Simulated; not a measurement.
Consider the silylene formation by 1,1-elimination: `CO[SiH](N)S` → `CON` + `[SiH]S`.

Calculated with an electronic-structure code (gas phase, PBE0-D4/def2-TZVP geometries, no zero-point term in ΔE). CBS: MP2 limit from def2 TZ/QZ plus the TZ coupled-cluster correction, frozen cores. This one scheme is used for every species. Functionals use def2-TZVPP. HSE06 is defined as in plane-wave codes. Each species was taken in one conformer, which may not be the lowest.

CCSD(T)/CBS gives +551.0 kJ/mol.

(1) Another level gave +564.0 kJ/mol. Which?
A. PBE-QIDH/def2-TZVPP
B. SCS-MP2/def2-TZVPP
C. PBE/def2-TZVPP
D. HSE06-D4/def2-TZVPP

Largest T1 diagnostic among the species: 0.016.

Results:

(1) A. PBE-QIDH 564.0, HSE06-D4 537.2, SCS-MP2/def2-TZVPP 556.0, PBE 497.7 kJ/mol.

At CCSD(T), def2-SVP lies −58.2 kJ/mol from the extrapolated value and def2-TZVPP −11.6 kJ/mol. From PBE to PBE0 (25 % exact exchange), in def2-TZVPP and without D4, ΔE moves by +30.0 kJ/mol.

CCSD(T)/CBS has its own doubt, a few kJ/mol and more with outer-core shells, so smaller differences from it don't rank the levels.

Wall times of runs on species here (4 to 12 atoms): PBE0-D4/def2-TZVPP single point (3 runs), 1.2 to 1.9 s each; PBE0-D4/def2-TZVP vibrational analysis (3 runs), 30 to 72 s each. They ran on 2 to 4 threads of AMD EPYC 7R13 or AMD EPYC 9R45 (where recorded). Some hosts were shared, and the program was a development build.
